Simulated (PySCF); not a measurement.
A side-by-side comparison of computed properties.

First species: 4'-methoxyacetophenone, C9H10O2.
Geometry (GFN2-xTB, Å), atoms numbered from 1 in this order:
```
atom  x, y, z in Å
C1     3.853   -0.241    0.115
O2     2.732   -1.063   -0.113
C3     1.494   -0.524   -0.004
C4     0.426   -1.397   -0.240
C5    -0.875   -0.960   -0.158
C6    -1.157    0.371    0.164
C7    -2.525    0.925    0.271
C8    -3.675   -0.019    0.015
O9    -2.716    2.089    0.552
C10   -0.086    1.233    0.398
C11    1.223    0.805    0.319
H12    4.722   -0.882   -0.027
H13    3.895    0.588   -0.598
H14    3.858    0.155    1.135
H15    0.656   -2.422   -0.488
H16   -1.672   -1.662   -0.346
H17   -3.612   -0.423   -0.993
H18   -4.612    0.521    0.127
H19   -3.649   -0.844    0.724
H20   -0.309    2.260    0.646
H21    2.019    1.507    0.508
```

Second species: C6H7F3O.
Atom-mapped SMILES: `[F:1][C:2]([F:3])([F:4])[C@@H:5]1[CH2:6][CH2:7][C@H:8]2[O:9][C@@H:10]12` (hydrogens: H11 on C5; H12, H13 on C6; H14, H15 on C7; H16 on C8; H17 on C10)

Levels: PBE0/pcSseg-1 for HOMO energy, LUMO energy and HOMO–LUMO gap. Geometries: GFN2-xTB. All species are isolated and taken at one optimised geometry, non-relativistic unless stated; the electronic structure was computed with PySCF and density fitting.

The conformers computed, where there is a choice (atom-mapped SMILES and torsion angles):
- `[CH3:1][O:2][c:3]1[cH:4][cH:5][c:6]([C:7]([CH3:8])=[O:9])[cH:10][cH:11]1`: C1–O2–C3–C4 180°, C5–C6–C7–C8 0°

The conformers of `FC(F)(F)[C@@H]1CC[C@H]2O[C@@H]12` aren't listed.

| property | column X | column Y |
| --- | --- | --- |
| HOMO energy | -8.07 eV | -6.79 eV |
| LUMO energy | 1.50 eV | -1.35 eV |
| HOMO–LUMO gap | 9.57 eV | 5.44 eV |

Problem. Which column belongs to which species?

Solution. Column X is the second species and column Y the first. The first has 21 atoms and 80 electrons, the second 17 and 78.

Problem. How does each property change from the first species to the second?

Solution. HOMO energy -1.28 eV; LUMO energy +2.85 eV; HOMO–LUMO gap +4.13 eV.

Timing: of two timed runs behind this (PBE0/pcSseg-1 NMR shielding; inputs of 17 to 21 atoms), the shorter needed 44 s of wall time and the longer 49 s, on one thread of Arm Neoverse V1 or Intel Xeon 6975P-C. The hosts were shared with other jobs.
